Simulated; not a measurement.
Reactions of C2H6GeS (`SC=[CH][GeH3]`).

Calculated with an electronic-structure code (gas phase, PBE0-D4/def2-TZVP geometries, no zero-point term in ΔE). CBS: MP2 limit from def2 TZ/QZ plus the TZ coupled-cluster correction, frozen cores. This one scheme is used for every species. Double bonds are as drawn, so ΔE can hold a change between cis and trans. DFT in def2-TZVPP. For Br, Ge outer-core shells are correlated without core-valence functions, which leaves a few kJ/mol of doubt a bond. Scalar relativity is left out up to krypton. Each species was taken in one conformer, which may not be the lowest.

```csv
reaction,HF/CBS(def2) (kcal/mol),PBE-D4 (kcal/mol)
`S/C=[CH]\[GeH3]` → `C=[C](S)[GeH3]`,-0.9,-0.2
`S/C=[CH]\[GeH3]` → `[GeH2]` + `C=CS`,28.6,37.3
`S/C=[CH]\[GeH3]` + `O[Si](F)(Cl)Cl` → `F[Si](Cl)(Cl)[O][GeH3]` + `C=CS`,-20.2,-11.2
`S/C=[CH]\[GeH3]` + `C=C[SiH2]S` → `C=C[SiH2][S][GeH3]` + `C=CS`,-15.6,-15.1
`S/C=[CH]\[GeH3]` + HBr → `[GeH3]/[CH]=C\Br` + H₂S,1.6,2.9
`S/C=[CH]\[GeH3]` + `OBF` → `FB[O][GeH3]` + `C=CS`,-14.9,-6.6
`S/C=[CH]\[GeH3]` + `N[SiH](O)F` → `O[SiH](F)[NH][GeH3]` + `C=CS`,-8.4,-3.1
`S/C=[CH]\[GeH3]` → `C[C](=S)[GeH3]`,-0.8,-1.6
`S/C=[CH]\[GeH3]` + `O[SiH3]` → `[SiH3]O/C=C\S` + GeH₄,8.7,9.4
`S/C=[CH]\[GeH3]` + H–F → `F/C=[CH]/[GeH3]` + H₂S,-0.5,6.2
```

Q: Give the CCSD(T)/CBS values in the same order. (Best estimate.)

A: Computed: -0.9, 38.3, -13.0, -14.8, 1.8, -7.9, -4.2, -2.1, 12.8, 7.8 kcal/mol.

Largest T1 diagnostic: 0.014, for `C[C](=S)[GeH3]`.

Wall-clock times of runs on species here: PBE0-D4/def2-TZVP vibrational analysis (16 runs), 1.2 s to 3.6 min each. They ran on 2 to 4 threads of various AMD EPYC, Arm Neoverse and Intel Xeon processors (where recorded), plus one NVIDIA H100 GPU for 3 of the runs. Some shared hosts and GPUs; development build.
